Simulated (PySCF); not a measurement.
Ga(F)2(OH)(NH3) (F2GaH4NO), SMILES N.[OH][Ga]([F])[F] (of its parts, which are bonded in the computed structure), neutral, multiplicity 1. Atoms are numbered in the order given.

```xyz
9

Ga     0.0057    -0.1918     0.0000
F      0.9342    -0.4695    -1.4751
F      0.9342    -0.4695     1.4751
O     -1.7617    -0.4757     0.0000
H     -2.0332    -1.3975     0.0000
N     -0.0795     1.8555     0.0000
H      0.3766     2.2362     0.8298
H      0.3766     2.2362    -0.8298
H     -1.0606     2.1391     0.0000
```
Charge 0, spin multiplicity 1.

Geometry optimised at PBE0-D3(BJ)/def2-SVP. The structure was generated by enumeration; whether it is a known compound was not checked. Other conformers were not sampled.

Two levels are set side by side: PBE/pcSseg-1 (PySCF) and B3LYP/pcSseg-1 (PySCF). GIAO shifts against CFCl3 (¹⁹F), H2O (¹⁷O), NH3 (¹⁵N), TMS (¹H) at the same level; non-relativistic, no solvent, atoms listed together averaged. Differences are taken from unrounded values.

| quantity | PBE |
|---|---|
| δ(¹⁹F) of F2, F3 (ppm) | -218.0 |
| δ(¹⁷O) of O4 (ppm) | 19.6 |
| δ(¹H) of H5 (ppm) | 0.65 |
| δ(¹⁵N) of N6 (ppm) | 37.5 |

Question: These are the PBE values. What does B3LYP give? (The exact figures need the calculation; the answer reports its results.)

Answer: 
| quantity | B3LYP | PBE minus B3LYP |
|---|---|---|
| δ(¹⁹F) of F2, F3 (ppm) | -209.4 | -8.6 |
| δ(¹⁷O) of O4 (ppm) | 9.9 | 9.7 |
| δ(¹H) of H5 (ppm) | 0.71 | -0.05 |
| δ(¹⁵N) of N6 (ppm) | 35.0 | 2.5 |

Rough cost on one machine, each run with all the roots and properties that it gave: B3LYP against PBE within a factor of 2.
